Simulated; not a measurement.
Values are calculated unless marked as measured or tabulated.
Os+, configuration [Xe] 4f14 5d6 6s1.

Code: a radial shooting solver on a logarithmic mesh with Libxc functionals. Model: scalar-relativistic Kohn-Sham, PBE, spin-unpolarised, spherical densities, finite nucleus; Fermi nuclear charge, rms radius 5.4126 fm.

Energy parts (hartree):
total: -17250.3730
kinetic: 19111.7909
electron-nucleus: -42723.8859
Hartree: 6699.6321
exchange-correlation: -337.9101

Orbitals (lengths in bohr, moments of r in powers of bohr; r(max) is where P^2 peaks; r(90%) holds 90 % of the orbital's charge):
orbital,occ.,eigenvalue (hartree),r(max),r(90%),<r^4>,<r^2>
1s,2,-2714.089,0.01103,0.0323,5.124e-07,0.0004336
2s,2,-472.9595,0.06340,0.116,0.00007627,0.006643
2p,6,-411.9819,0.05219,0.110,0.00006063,0.005532
3s,2,-110.2930,0.1788,0.284,0.002784,0.04299
3p,6,-92.37893,0.1774,0.291,0.003018,0.04388
3d,10,-72.33526,0.1445,0.273,0.002326,0.03637
4s,2,-23.50755,0.4048,0.620,0.06416,0.2105
4p,6,-17.62975,0.4251,0.667,0.08558,0.2400
4d,10,-10.32304,0.4346,0.731,0.1227,0.2767
4f,14,-2.20560,0.4056,0.909,0.3234,0.3823
5s,2,-3.65842,0.9137,1.44,1.895,1.137
5p,6,-2.16534,1.031,1.70,3.674,1.549
5d,6,-0.51966,1.353,2.75,25.38,3.657
6s,1,-0.48275,2.397,4.07,117.6,8.740

The highest occupied level is 6s at -13.136 eV. Summed over all electrons, <r^2> = 52.99 bohr^2, which gives a Langevin (diamagnetic) susceptibility term of -42 x 10^-6 cm^3/mol. The density falls to 0.001 e/bohr^3 at r = 4.17 bohr.

Timing: the run behind this took 0.15 s of wall time on one thread (processor not recorded).
